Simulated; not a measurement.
Reactions of `C[CH](C)[Ga]([SH])[SH]`.

Gas-phase electronic energies from the program, PBE0-D4/def2-TZVP geometries. CCSD(T)/CBS adds triple-zeta CCSD(T) − MP2 to the extrapolated MP2 energy (def2 sets, frozen cores). This one scheme is used for every species. Functionals use def2-TZVPP. Open shells (•) are unrestricted, without spin–orbit coupling. def2 core potentials past Kr. For Br, Cd, Ga, Ge, Sn outer-core shells are correlated without core-valence functions, which leaves a few kJ/mol of doubt a bond. Scalar relativity is left out up to krypton. Each species was taken in one conformer, which may not be the lowest.

| reaction | r2SCAN-D4 (eV) |
| --- | --- |
| `C[CH](C)[Ga]([SH])[SH]` + HBr → `[SH][Ga]([SH])[Br]` + `CCC` | -1.54 |
| `C[CH](C)[Ga]([SH])[SH]` + `[OH][Sn][OH]` → `[SH][GaH][SH]` + `CC(C)[O][Sn][OH]` | 0.59 |
| `C[CH](C)[Ga]([SH])[SH]` + `[NH2][Cd][Br]` → `[SH][Ga]([SH])[Br]` + `C[CH](C)[Cd][NH2]` | 0.39 |
| `C[CH](C)[Ga]([SH])[SH]` + `NC=O` → `[NH2][Ga]([SH])[SH]` + `CC(C)C=O` | 0.04 |
| `C[CH](C)[Ga]([SH])[SH]` + `OCF` → `[OH][Ga]([SH])[SH]` + `CC(C)CF` | -0.96 |
| `C[CH](C)[Ga]([SH])[SH]` + `C#COC` → `C[O][Ga]([SH])[SH]` + `C#CC(C)C` | -1.34 |
| `C[CH](C)[Ga]([SH])[SH]` + `[OH][GeH]([OH])[F]` → `C[CH](C)[Ga]([OH])[SH]` + `[OH][GeH]([F])[SH]` | 0.31 |
| `C[CH](C)[Ga]([SH])[SH]` + NH₃ → `[NH2][Ga]([SH])[SH]` + `CCC` | -0.52 |
| `C[CH](C)[Ga]([SH])[SH]` → `C[CH]C`• + `[SH][Ga][SH]`• | 2.74 |
| `C[CH](C)[Ga]([SH])[SH]` + `FB(F)S` → `[SH][Ga]([SH])[SH]` + `CC(C)B(F)F` | -0.46 |

Task: Give the CCSD(T)/CBS values in the same order. (An estimate is asked.)

Result: the program gave: -1.44, 0.69, 0.50, -0.11, -0.95, -1.40, 0.34, -0.48, 3.26, -0.45 eV.

Largest T1 diagnostic: 0.018, for `[OH][Sn][OH]`.

Wall times of runs on species here (2 to 15 atoms): PBE0-D4/def2-TZVPP single point (27 runs), 0.3 to 15 s each on 2 to 4 threads, plus one NVIDIA H100 GPU for 3 of the runs; PBE0-D4/def2-TZVP vibrational analysis (20 runs), 3.5 s to 3.3 min each on 2 to 4 threads, plus one NVIDIA H100 GPU for one of the runs. They ran on various AMD EPYC, Arm Neoverse and Intel Xeon processors (where recorded). Some hosts and some GPUs were shared, so the times are rough. The program was a development build.
